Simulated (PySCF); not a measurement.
## Spinor energies of At⁴⁺ (astatine, charge +4)

Start: [Xe] 4f14 5d10 6s2 6p1; 6p1/2 filled at m_j = +1/2. Calculated with PySCF 2.14 in x2c-TZVPall-2c (11s11p9d3f, 110 functions): generalised Hartree-Fock with the X2C-1e Hamiltonian and a Gaussian nucleus; one run each with spin-orbit coupling (SO) switched off, then screened by Boettger's factors.

```
spinor shell  electrons  ε, spin-free (eV)  ε, screened SO (eV)  weight of nominal j (screened SO)  rms radius, screened SO (bohr)
       1s1/2          2           -96332.0             -96283.2                              1.000                          0.0172
       2s1/2          2           -17664.5             -17648.7                              1.000                          0.0694
       2p1/2          2           -15057.3             -16948.4                              1.000                          0.0585
       2p3/2          4           -15057.3             -14344.2                              1.000                          0.0672
       3s1/2          2            -4418.8              -4413.2                              1.000                           0.177
       3p1/2          2            -3668.5              -4097.2                              1.000                           0.169
       3p3/2          4            -3668.5              -3502.4                              1.000                           0.186
       3d3/2          4            -2921.7              -2993.8                              1.000                           0.163
       3d5/2          6            -2921.7              -2869.1                              1.000                           0.167
       4s1/2          2            -1114.7              -1112.6                              1.000                           0.386
       4p1/2          2            -864.89              -972.84                              1.000                           0.388
       4p3/2          4            -864.89              -822.15                              1.000                           0.423
       4d3/2          4            -579.44              -595.57                              1.000                           0.429
       4d5/2          6            -579.44              -566.69                              1.000                           0.440
       4f5/2          6            -266.13              -268.59                              1.000                           0.452
       4f7/2          8            -266.13              -262.08                              1.000                           0.455
       5s1/2          2            -254.90              -254.03                              1.000                           0.842
       5p1/2          2            -180.15              -201.74                              1.000                           0.897
       5d3/2          4            -91.434              -93.514                              1.000                            1.16
       5d5/2          6            -91.434              -89.045                              1.000                            1.20
       6s1/2          2            -61.893              -61.628                              0.999                            1.95
       6p1/2          1            -46.951              -50.293                              1.000                            2.18
```

**Question.** Where does 5p3/2 lie, and what is the 5p spin-orbit splitting (screened SO)?

**Answer.** At -170.96 eV, 30.781 eV above 5p1/2.

| quantity | spin-free | screened SO |
| --- | --- | --- |
| E (hartree) | -22846.01626 | -22894.58924 |
| M_J | 1/2 | 1/2 |
| ⟨J²⟩ | 1.248 | 0.755 |
| ⟨L²⟩ | 2.016 | 2.223 |
| ⟨S²⟩ | 0.755 | 0.963 |

Each row is a mean over spinors that exchange with the open shell spreads, by up to 0.914 eV (6s1/2).

Breit and QED terms are absent; they matter most for the inner s and p1/2 levels.

Densities and radii are taken from the X2C orbitals without a picture-change correction, which distorts them close to the nucleus.

Without spin-orbit coupling the j labels of p, d and f shells carry no meaning; the spin-free column gives the mean over the occupied spinors of each nl shell, and its ⟨J²⟩ belongs to a mixture of degenerate components.
